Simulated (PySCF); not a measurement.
# Computed NMR parameters against published values

Molfile (atoms numbered from 1):
```
C5H4O3
     RDKit          3D

 12 12  0  0  0  0  0  0  0  0999 V2000
    2.3000    1.2293   -0.4260 O   0  0  0  0  0  0  0  0  0  0  0  0
    1.7416    0.2136   -0.0907 C   0  0  0  0  0  0  0  0  0  0  0  0
    2.4013   -0.8980    0.2623 O   0  0  0  0  0  0  0  0  0  0  0  0
    0.2916    0.0590   -0.0247 C   0  0  0  0  0  0  0  0  0  0  0  0
   -0.6944    0.9757   -0.3096 C   0  0  0  0  0  0  0  0  0  0  0  0
   -1.9152    0.3145   -0.0823 C   0  0  0  0  0  0  0  0  0  0  0  0
   -1.5845   -0.9486    0.3217 C   0  0  0  0  0  0  0  0  0  0  0  0
   -0.2636   -1.1107    0.3594 O   0  0  0  0  0  0  0  0  0  0  0  0
    3.3570   -0.7461    0.2021 H   0  0  0  0  0  0  0  0  0  0  0  0
   -0.5394    1.9826   -0.6371 H   0  0  0  0  0  0  0  0  0  0  0  0
   -2.9004    0.7157   -0.2003 H   0  0  0  0  0  0  0  0  0  0  0  0
   -2.1927   -1.7875    0.5990 H   0  0  0  0  0  0  0  0  0  0  0  0
  1  2  2  0
  2  3  1  0
  2  4  1  0
  4  5  2  0
  5  6  1  0
  6  7  2  0
  7  8  1  0
  8  4  1  0
  3  9  1  0
  5 10  1  0
  6 11  1  0
  7 12  1  0
M  END
```

- coordinates at the GFN2-xTB level
- σ from GIAO-PBE0/pcSseg-1
- run in PySCF 2.14.0 with density-fitted response routines
- non-relativistic Hamiltonian, single conformer, isolated molecule

Reference values: estimated from measurements, as parent shift plus tabulated substituent increment (solution, not stated per compound (mostly CDCl3 or CCl4); Pretsch, Buehlmann, Badertscher, Structure Determination of Organic Compounds, 4th ed. (2009)).
| atoms | quantity | reference | computed | computed, scaled |
| --- | --- | --- | --- | --- |
| H12 | δ ¹H | 7.66 | 7.63 | 7.28 |
| H10 | δ ¹H | 7.35 | 7.79 | 7.44 |
| H11 | δ ¹H | 6.57 | 6.84 | 6.54 |

Computed shifts are σ(ref) − σ with the named reference compound (TMS for H and C) calculated as an isolated molecule at the same level. The measured values may be among those fitted. Expected solution values come from regression of measured δ (H and C: mostly CDCl3, vs TMS) on computed σ: ¹H (scatter 0.17 ppm rms, 0.18 ppm with the 4 outliers that the fit left out). Occasional misses reach two or three times the rms, and more in compound classes unlike the fitted ones. Hydrogens on heteroatoms aren't scaled, only referred to computed TMS.

Problem. How far are the unscaled ¹H shifts from the references?

Solution. Mean signed difference +0.23 ppm, mean absolute 0.25 ppm over 3 comparisons; the largest is +0.44 ppm at H10 (hydrogen on an aromatic CH).

The PBE0/pcSseg-1 NMR shielding run behind this (12 atoms in its input) needed 26 s on one thread (processor not recorded).
